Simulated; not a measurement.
Results at the PBE0-D4/def2-TZVP geometry: HOMO energy (PBE0/def2-TZVPP) -7.24 eV; size of the dipole moment (B3LYP/def2-TZVPP) 2.01 D; HOMO energy (ωB97M-V/def2-TZVPP) -9.33 eV.

Each molecule was computed in one conformer, which needn't be the lowest.

Q: Which molecule gave them?
A. `CC[SiH](O)P`
B. `C[SiH](C)OP`
C. `C=N[SiH](O)F`
D. `C[O][AlH][SeH]`

A: A. The others give `C[O][AlH][SeH]`: -7.31, 1.33, -9.45; `C[SiH](C)OP`: -7.00, 0.88, -9.25; `C=N[SiH](O)F`: -7.58, 2.22, -9.94.

B3LYP here is the variant with VWN-RPA as its local correlation; programs differ in this.

Wall-clock time of a run on species here: PBE0-D4/def2-TZVP vibrational analysis, 5.1 min. It ran on 2 threads of Intel Xeon Platinum 8259CL. Shared host; development build.
